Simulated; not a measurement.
Reactions of C3H7FZn (`C[CH](C)[Zn][F]`).

Gas-phase electronic energies from the program, PBE0-D4/def2-TZVP geometries. CBS: MP2 limit from def2 TZ/QZ plus the TZ coupled-cluster correction, frozen cores. This one scheme is used for every species. DFT in def2-TZVPP. B3LYP here is the variant with VWN-RPA as its local correlation; programs differ in this. Elements past krypton have def2 core potentials. For Br, Cd, Se outer-core shells are correlated without core-valence functions, which leaves a few kJ/mol of doubt a bond. Scalar relativity is left out up to krypton. Each species was taken in one conformer, which may not be the lowest.

| reaction | B2PLYP (kcal/mol) | PBE-D4 (kcal/mol) | CCSD/CBS(def2) (kcal/mol) | B3LYP-D4 (kcal/mol) | CCSD(T)/CBS(def2) (kcal/mol) |
| --- | --- | --- | --- | --- | --- |
| `C[CH](C)[Zn][F]` + CH₄ → `[CH3][Zn][F]` + `CCC` | -4.6 | -3.3 | -5.0 | -3.8 | -4.3 |
| `C[CH](C)[Zn][F]` + `C[N](C)[Cd][SH]` → `C[S][Cd][N](C)C` + `C[CH2][Zn][F]` | 3.9 | 3.6 | 4.7 | 3.7 | 4.6 |
| `C[CH](C)[Zn][F]` + H₂ → `[F][ZnH]` + `CCC` | -14.4 | -11.7 | -14.3 | -13.7 | -12.6 |
| `C[CH](C)[Zn][F]` + `[SiH3][SiH2][SeH]` → `C[SiH2][SiH2][SeH]` + `C[CH2][Zn][F]` | -11.8 | -11.8 | -11.9 | -11.9 | -11.8 |
| `C[CH](C)[Zn][F]` + HBr → `[F][Zn][Br]` + `CCC` | -39.2 | -34.8 | -42.5 | -38.1 | -40.7 |
| `C[CH](C)[Zn][F]` + `CSC` → `C[S][Zn][F]` + `CC(C)C` | -26.4 | -24.3 | -29.1 | -26.0 | -28.2 |
| `C[CH](C)[Zn][F]` + HCl → `[F][Zn][Cl]` + `CCC` | -35.3 | -31.0 | -38.1 | -34.1 | -36.4 |
| `C[CH](C)[Zn][F]` + CH₃SH → `C[S][Zn][CH](C)C` + H–F | 2.5 | 0.6 | 0.8 | 1.9 | 0.0 |
| `C[CH](C)[Zn][F]` + `OB(S)Cl` → `CC(C)OB(S)Cl` + `[F][ZnH]` | 6.6 | 7.3 | 6.3 | 5.0 | 6.5 |
| `C[CH](C)[Zn][F]` + `CC[NH][AlH2]` → `CC[N](C)[AlH2]` + `C[CH2][Zn][F]` | 6.5 | 5.7 | 6.6 | 5.9 | 6.4 |

Largest T1 diagnostic: 0.018, for `[F][ZnH]`.

Wall times of runs on species here (2 to 16 atoms): PBE-D4/def2-TZVPP single point (25 runs), 0.1 to 4.8 s each on 2 to 8 threads, plus one NVIDIA H100 GPU for 4 of the runs; PBE0-D4/def2-TZVP vibrational analysis (22 runs), 0.15 s to 3.7 min each on 2 to 8 threads, plus one NVIDIA H100 GPU for 2 of the runs. They ran on various AMD EPYC, Arm Neoverse and Intel Xeon processors (where recorded). Some hosts and some GPUs were shared, and the program was a development build.
